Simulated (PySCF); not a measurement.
All values below come from PySCF with PBE-D3(BJ)/def2-TZVP // PBE-D3(BJ)/def2-SVP. Gas-phase values, no solvent. Excitations are Tamm–Dancoff values on a coarser integration grid. The basis has no diffuse functions, so Rydberg states are missing or too high.

Reference species (SMILES): `c1cc2occc2o1` (neutral, multiplicity 1).

```
Quantity                                        Value
-------------------------------------------  --------
hole reorganisation energy (four-point)      0.263 eV
brightest of the four lowest singlets (TDA)   5.33 eV
```

Changed species: `C1=CC2=C(C=CC2(C)C)C1(C)C` (E = C(C)(C); the reference has E = O).

Give the shifts of the hole reorganisation energy (four-point) and brightest of the four lowest singlets (TDA).

the hole reorganisation energy (four-point) rises by 0.022 eV, to 0.285 eV; the brightest of the four lowest singlets (TDA) falls by 1.50 eV, to 3.83 eV.
